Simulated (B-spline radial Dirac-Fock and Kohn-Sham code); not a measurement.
# Photoemission from At at 15000 eV, detector at θ = 54.7°, φ = 180°

System: the free astatine atom in the configuration [Xe] 4f14 5d10 6s2 6p5. These are calculated numbers from a radial finite-basis atomic code; the model is Dirac-Hartree-Slater photoionisation with a Latter tail; cross sections with all multipoles, angular parameters from the dipole term and its interference with E2. Thresholds are tabulated edges, those marked * orbital energies of the model. For linearly polarised light dσ/dΩ = σ/(4π) [1 + β P₂(cos θ) + (δ + γ cos²θ) sin θ cos φ], with θ from the polarisation vector and φ the angle between the beam and the projection of the electron momentum on the plane normal to the polarisation. The dipole factor is 1 + βP₂ and the non-dipole term is the rest of the bracket. Open shells are filled statistically over j.

```tsv
subshell	threshold (eV)	σ (kb)	β	γ	δ	dipole factor	non-dipole term	dσ/dΩ (kb/sr)
2p3/2	14214.0	25.6	1.16	-0.85	-0.007	1.001	+0.236	2.52
3s	4317.0	2.26	1.91	-0.19	-0.005	1.002	+0.057	0.191
3p1/2	4008.0	2.77	1.55	0.68	0.016	1.001	-0.198	0.177
3p3/2	3426.0	4.37	1.70	0.89	0.043	1.001	-0.278	0.252
3d3/2	2909.0	1.83	1.21	1.90	0.218	1.001	-0.695	0.0446
3d5/2	2787.0	2.28	1.04	1.85	0.258	1.001	-0.714	0.0522
4s	1042.0	0.621	1.91	-0.16	-0.005	1.002	+0.048	0.0519
4p1/2	886.0	0.681	1.56	0.87	0.013	1.001	-0.249	0.0408
4p3/2	740.0	1.05	1.71	1.08	0.037	1.002	-0.323	0.0564
4d3/2	533.0	0.417	1.19	1.96	0.201	1.001	-0.697	0.0101
4d5/2	507.0	0.518	1.00	1.88	0.247	1.001	-0.713	0.0119
4f5/2	210.0	0.0350	0.64	1.93	0.572	1.001	-0.993	≈ 0
4f7/2	210.0	0.0417	0.61	1.87	0.599	1.001	-0.997	≈ 0
5s	195.0	0.145	1.91	-0.14	-0.005	1.002	+0.042	0.0121
5p1/2	148.0	0.143	1.56	0.92	0.012	1.001	-0.260	0.00845
5p3/2	115.0	0.213	1.71	1.12	0.035	1.002	-0.333	0.0113
5d3/2	48.54*	0.0633	1.18	1.97	0.198	1.001	-0.698	0.00153
5d5/2	44.33*	0.0771	0.99	1.88	0.246	1.001	-0.713	0.00177
6s	22.51*	0.0228	1.91	-0.14	-0.005	1.002	+0.041	0.00189
6p1/2	11.51*	0.0138	1.56	0.92	0.012	1.001	-0.261	0.000813
6p3/2	8.17*	0.0175	1.71	1.12	0.035	1.002	-0.334	0.000929
```
